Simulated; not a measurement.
Species: Ra LV. Configuration: [Ar] 3d10 4s2 4p4 (the NIST ground configuration).

Method: scalar-relativistic Kohn-Sham, LDA (Slater exchange, VWN5 correlation), spin-polarised, spherical densities, finite nucleus; open shells are filled with parallel spins first (spin-orbit coupling, left out, can overturn this in heavy ions); Fermi nuclear charge, rms radius 5.7211 fm; computed with a radial shooting solver on a logarithmic mesh with Libxc functionals.

Energy parts (Ry):
part                        energy
total                  -45389.7346
kinetic                 53060.2074
electron-nucleus      -106000.9834
Hartree                  8157.8218
exchange-correlation     -606.7803

Orbitals (lengths in bohr, moments of r in powers of bohr; r(max) is where P^2 peaks):
| orbital | occ. | eigenvalue (Ry) | r(max) |
|---|---|---|---|
| 1s up | 1 | -7868.368 | 0.008793 |
| 1s down | 1 | -7868.152 | 0.008793 |
| 2s up | 1 | -1625.145 | 0.05167 |
| 2s down | 1 | -1625.013 | 0.05167 |
| 2p up | 3 | -1405.374 | 0.04361 |
| 2p down | 3 | -1405.197 | 0.04361 |
| 3s up | 1 | -558.4126 | 0.1449 |
| 3s down | 1 | -558.2199 | 0.1449 |
| 3p up | 3 | -496.1121 | 0.1461 |
| 3p down | 3 | -495.8988 | 0.1461 |
| 3d up | 5 | -440.3631 | 0.1186 |
| 3d down | 5 | -440.1692 | 0.1186 |
| 4s up | 1 | -268.8291 | 0.3060 |
| 4s down | 1 | -268.0990 | 0.3059 |
| 4p up | 3 | -245.4877 | 0.3185 |
| 4p down | 1 | -244.7572 | 0.3184 |
| 4d up | 0 | -223.3493 | 0.3110 |
| 4d down | 0 | -222.6512 | 0.3108 |
| 5s up | 0 | -157.4406 | 0.5387 |
| 5s down | 0 | -157.0873 | 0.5393 |

The highest occupied level is 4p down at -3330.1 eV. The spin density at the nucleus is -81.15 e/bohr^3 (1s -64.73, 2s 14.57, 3s -7.05, 4s -23.93). For comparison, the ionisation energy in NIST's Atomic Spectra Database is 3298 eV (theoretical). In exact Kohn-Sham theory the highest level is minus the ionisation energy, but local and semilocal functionals leave it too shallow, through self-interaction and a potential that decays too fast; potentials with the right tail come closer. The electron density at the nucleus is 4.834e+06 e/bohr^3 (large components only). Summed over all electrons, <r^2> = 1.181 bohr^2, which gives a Langevin (diamagnetic) susceptibility term of -0.935 x 10^-6 cm^3/mol. Spin moment in Bohr magnetons: 2. The density falls to 0.001 e/bohr^3 at r = 0.82 bohr.

Run time: the calculation behind this took 0.18 s of wall time on one thread (processor not recorded).
